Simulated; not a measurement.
Worked example: CH5N + Si(CH3)(NH2)2(SiH3) → SiH3(CH3) + Si(CH3)(NH2)3

Gas-phase species: CH5N (methylamine) `CN`, singlet; Si(CH3)(NH2)2(SiH3), singlet; SiH3(CH3) (methylsilane), singlet; Si(CH3)(NH2)3, singlet. The partners trade NH2 for SiH3: C–NH2 and Si–SiH3 bonds give way to C–SiH3 and Si–NH2.

Shapes, held fixed at every level: PBE0-D4/def2-TZVP. Flexible molecules stand in one conformer, not always the lowest. Programs: an electronic-structure code. Electronic energies: no zero-point or thermal term.

At CCSD(T)/CBS estimate; 1 Eh = 2625.50 kJ/mol:

```
            species  energy (Eh)
               CH5N   -95.752808
Si(CH3)(NH2)2(SiH3)  -731.710430
          SiH3(CH3)  -330.739164
      Si(CH3)(NH2)3  -496.785457
```

**Question.** Work out ΔE of the reaction at this level.

**Answer.** 
1. Products less reactants: (-330.739164) + (-496.785457) − [(-95.752808) + (-731.710430)] = -0.061383 Eh = -161.2 kJ/mol.

Other levels give -167.7 (HF/def2-TZVPP) to -145.4 kJ/mol (PBE0-D4/def2-TZVPP). No measured value is set beside it here. The CBS estimate extrapolates MP2 from def2-TZVPP and def2-QZVPP and adds CCSD(T) − MP2 in the triple-zeta set, cores frozen.

Run times: 26 of the runs behind this (inputs of 7 to 15 atoms) needed 0.7 s to 2.9 min of wall time each (median 4 s), on 2 to 4 threads of various AMD EPYC, Arm Neoverse and Intel Xeon processors (where recorded), plus one NVIDIA H100 GPU for 6 of the runs. Some hosts and some GPUs were shared, so the times are rough. The program was a development build.
